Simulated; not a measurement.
Ligand-field states of cis-Cu(acnac)2 (C₁₀H₁₆CuN₂O₂) at its PBE-D4/def2-SVP geometry (relaxed as a doublet).

Cartesian coordinates in Å:
```
Cu -0.005 0.007 0.006
O -1.207 -0.163 1.560
C -1.094 -0.968 2.548
C -2.188 -0.855 3.591
C -0.062 -1.914 2.727
C 1.010 -2.102 1.821
C 2.050 -3.159 2.141
N 1.152 -1.402 0.703
H -2.063 -1.571 4.425
H -2.205 0.178 3.994
H -3.173 -1.022 3.109
H -0.090 -2.543 3.625
H 1.844 -3.670 3.099
H 3.060 -2.702 2.202
H 2.083 -3.925 1.339
H 1.986 -1.670 0.168
O -1.248 1.437 -0.542
C -1.197 2.149 -1.604
C -2.307 3.173 -1.738
C -0.220 2.052 -2.616
C 0.861 1.136 -2.593
C 1.843 1.148 -3.749
N 1.061 0.270 -1.608
H -2.244 3.755 -2.676
H -3.289 2.659 -1.689
H -2.272 3.868 -0.874
H -0.300 2.728 -3.477
H 1.561 1.878 -4.529
H 1.902 0.143 -4.217
H 2.861 1.403 -3.387
H 1.891 -0.317 -1.757
```

CASSCF(9,5) on the Cu 3d shell in def2-SVP, averaged with equal weights over 5 doublets, then SC-NEVPT2; no spin–orbit coupling. The space holds no ligand orbitals and no second d shell, so covalent complexes are described poorly.

(1) Estimate the states' energies above the lowest.

## Answers

(1) 
```json
{"state": "doublet 1", "CASSCF (eV)": "0.00", "NEVPT2 (eV)": "0.00"}
{"state": "doublet 2", "CASSCF (eV)": "1.41", "NEVPT2 (eV)": "1.94"}
{"state": "doublet 3", "CASSCF (eV)": "1.60", "NEVPT2 (eV)": "2.03"}
{"state": "doublet 4", "CASSCF (eV)": "1.68", "NEVPT2 (eV)": "2.17"}
{"state": "doublet 5", "CASSCF (eV)": "1.73", "NEVPT2 (eV)": "2.23"}
```
The lowest NEVPT2 state is a doublet. Hardware: 2 threads of AMD EPYC 7R13 on a shared host and a share (18 GiB) of an NVIDIA H100 80GB HBM3. Wall time 87 s, peak host memory 2.6 GiB.
